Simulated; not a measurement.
Results of a calculation; reference values are marked as such.
Species: the iron ion Fe+. Configuration: [Ar] 3d6 4p1 (not the ground configuration).

Code: a radial shooting solver on a logarithmic mesh with Libxc functionals. Model: non-relativistic Kohn-Sham, TPSS, spin-polarised, spherical densities, point nucleus; open shells are filled with parallel spins first; meta-GGA in the generalised Kohn-Sham scheme.

Energy parts (hartree):
part                       energy
total                 -1263.22999
kinetic                1262.26799
electron-nucleus      -2996.95609
Hartree                 526.80198
exchange-correlation    -55.34386

Orbitals (lengths in bohr, moments of r in powers of bohr; r(max) is where P^2 peaks; r(90%) holds 90 % of the orbital's charge):
| orbital | occ. | eigenvalue (hartree) | r(90%) | <1/r> | r(max) | <r^4> |
|---|---|---|---|---|---|---|
| 1s up | 1 | -255.6577 | 0.105 | 25.53 | 0.03895 | 0.00005600 |
| 1s down | 1 | -255.6572 | 0.105 | 25.53 | 0.03895 | 0.00005600 |
| 2s up | 1 | -30.10051 | 0.418 | 5.467 | 0.2249 | 0.01286 |
| 2s down | 1 | -30.03522 | 0.417 | 5.475 | 0.2248 | 0.01277 |
| 2p up | 3 | -25.96923 | 0.388 | 5.413 | 0.1809 | 0.009637 |
| 2p down | 3 | -25.91647 | 0.387 | 5.420 | 0.1807 | 0.009553 |
| 3s up | 1 | -3.83903 | 1.23 | 1.720 | 0.7076 | 0.9709 |
| 3s down | 1 | -3.67283 | 1.23 | 1.714 | 0.7075 | 0.9839 |
| 3p up | 3 | -2.63109 | 1.33 | 1.595 | 0.7160 | 1.335 |
| 3p down | 3 | -2.46501 | 1.33 | 1.586 | 0.7160 | 1.372 |
| 3d up | 5 | -0.69440 | 1.87 | 1.241 | 0.7064 | 6.051 |
| 3d down | 1 | -0.53891 | 1.99 | 1.204 | 0.7109 | 8.231 |
| 4s up | 0 | -0.49745 | 3.97 | 0.4857 | 2.271 | 105.9 |
| 4s down | 0 | -0.42486 | 4.16 | 0.4606 | 2.365 | 126.1 |
| 4p up | 1 | -0.30854 | 5.00 | 0.3858 | 2.796 | 264.5 |
| 4p down | 0 | -0.25294 | 5.21 | 0.3634 | 2.955 | 316.1 |
| 4d up | 0 | -0.11234 | 9.03 | 0.2142 | 5.121 | 2765 |

The highest occupied level is 4p up at -8.396 eV. The configuration is held as typed, so some empty levels lie below it. Virial ratio -V/T = 2.00076. The density falls to 0.001 e/bohr^3 at r = 4.16 bohr.

The run behind this took 0.16 s of wall time on one thread (processor not recorded).
